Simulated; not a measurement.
Born–Oppenheimer molecular dynamics of C₂H₅PSi (9 atoms, charge 0, multiplicity 1). It starts from a relaxed structure.

Level of theory: UKS B3LYP/STO-3G.

| Quantity | Value |
| --- | --- |
| ensemble | NVE (velocity Verlet) |
| time step | 1 fs |
| steps asked | 119 |
| starting velocities drawn for | 500 K |
| masses | H 10 u |
| seed | 407294 |

First frame:

```xyz
9
Properties=species:S:1:pos:R:3
C 1.429 1.020 -1.866
C 0.867 0.731 -0.838
Si 0.004 0.278 0.707
P -1.783 -0.984 0.254
H 1.934 1.282 -2.785
H -0.408 1.500 1.363
H 0.967 -0.385 1.565
H -1.000 -2.124 -0.023
H -1.922 -1.364 1.607
```

Task: How far do the bonds stretch over the last three quarters of this one trajectory? (Pairs bonded in most of those frames.)

Result: 
```csv
bond,mean (Å),spread (Å),shortest,longest
C1–C2,1.211,0.009,1.19,1.23
C1–H5,1.088,0.029,1.04,1.13
C2–Si3,1.830,0.033,1.77,1.88
Si3–P4,2.237,0.012,2.22,2.26
Si3–H6,1.450,0.021,1.41,1.49
Si3–H7,1.450,0.034,1.40,1.50
P4–H8,1.413,0.009,1.40,1.43
P4–H9,1.413,0.006,1.41,1.43
```

Mean temperature of the second half: 262 K. The conserved energy stayed within 0.21 meV per atom of its start (net change 0.15 meV per atom), so the integration is sound. The temperature averaged 0.52 of the 500 K drawn at the start: a run that starts near a minimum puts about half its kinetic energy into the potential. A run of 0.12 ps of so small a system gives no equilibrium averages. Limits of this set-up: minimal basis.

Time of the run: 11 min on 1 CPU thread of a shared host.
